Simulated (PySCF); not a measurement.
Np(2+): excitation energy

Np(2+) [Rn] 5f5 (high-spin determinant) → Np(2+) [Rn] 5f4 7s1 (high-spin determinant), as a difference of total energies. Computed with PySCF 2.14 in cc-pVDZ-X2C (9s8p6d4f1g, 100 functions), with the spin-free X2C one-electron Hamiltonian (Gaussian nucleus). The calculations carry no spin-orbit coupling.

| method | excitation energy (eV) |
| --- | --- |
| LDA | 1.942 |
| PBE | 1.845 |
| PBE0 | 1.663 |
| r2SCAN | 1.699 |

The basis was made for the ground configuration and has no added diffuse functions, so the excitation energy can come out too high.

One determinant can mix LS terms or lose the atom's symmetry, so its energy needn't be that of a pure term.
